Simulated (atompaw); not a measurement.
## Building the PAW (atompaw) potential for Sr (PBE, non-relativistic).

```json
{"Element": "strontium", "Generator": "atompaw 4.2.0.5", "Type": "PAW", "Functional": "PBE", "Relativity": "non-relativistic", "Frozen core": "[Kr]", "Valence charge": "2", "Reference configuration": "4d0 5s2 5p0", "Partial waves": "5s (bound): rc 3.00 bohr; 5s channel at 0.25 Ry: rc 3.00 bohr; 5p (bound, empty): rc 3.00 bohr; 5p channel at 0.3 Ry: rc 3.00 bohr; 4d (bound, empty): rc 3.00 bohr; 4d channel at 4.3 Ry: rc 3.00 bohr", "Local potential": "vpsmatchnc scheme with l = 3 at 0.5 Ry, radius 2.40 bohr", "Core correction": "smooth core density matched at 2.50 bohr", "Augmentation charge": "sinc compensation charge, radius 2.45 bohr; PAW radius 3.00 bohr; waves and projectors: modrrkj vanderbiltortho"}
```

All-electron outer shells of the reference configuration (PBE, non-relativistic, ld1.x):

| shell | level (eV) | outermost node (bohr) | outermost maximum (bohr) |
| --- | --- | --- | --- |
| 4p | -22.94 | 0.62 | 1.33 |
| 5s | -3.48 | 1.68 | 3.76 |
| 4d | -1.55 | 0.65 | 2.04 |
| 5p | -1.34 | 1.97 | 4.83 |

Q: Does this generation succeed?

A: No. atompaw 4.2.0.5 stopped with "atompaw: The overlap operator has at least one negative eigenvalue!": the overlap operator built from these waves and projectors is not positive definite.

Cost: the atompaw run behind this lasted 0.35 s of wall time on one thread (processor not recorded).
